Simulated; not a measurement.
Values are calculated unless marked as measured or tabulated.
Effect of the nuclear size on the fermium ion Fm2+, [Rn] 5f12. Level of theory: Dirac Kohn-Sham, LDA (Slater exchange, Perdew-Wang correlation), spin-unpolarised, spherical densities, finite nucleus; open shells fill j = l - 1/2 first; Fermi nuclear charge, rms radius 5.89 fm (a radial shooting solver on a logarithmic mesh with Libxc functionals). The rms radius is varied about that value; shifts are against it.

rms radius (fm),total energy shift (eV),density at nucleus (e/bohr^3),1s1/2 shift (meV),2s1/2 shift (meV),5p1/2 shift (meV),6s1/2 shift (meV),6p1/2 shift (meV),5f7/2 shift (meV),7s1/2 (empty) shift (meV)
5.2496,-162,1.312e+07,-61100,-11300,-20.7,-41.3,-3.43,2.37,-5.67
5.4438,-113,1.279e+07,-42700,-7860,-14.5,-28.8,-2.40,1.66,-3.96
5.8852,0,1.212e+07,0.000,0.000,0.000,0.000,0.000,0.000,0.000
6.3384,119,1.151e+07,44900,8260,15.3,30.3,2.53,-1.74,4.16
6.5208,168,1.129e+07,63200,11600,21.6,42.6,3.57,-2.46,5.86

Slopes of the eigenvalues against <r^2> in GHz/fm^2, as finite differences over the two radii next to the reference (eigenvalue slopes, not the field-shift constants of lines): 1s1/2 2010000, 2s1/2 370000, 5p1/2 683, 6s1/2 1350, 6p1/2 113, 5f7/2 -78.0, 7s1/2 (empty) 186.

Run times: 5 timed runs behind this needed 0.23 s of wall time each, on one thread (processor not recorded).
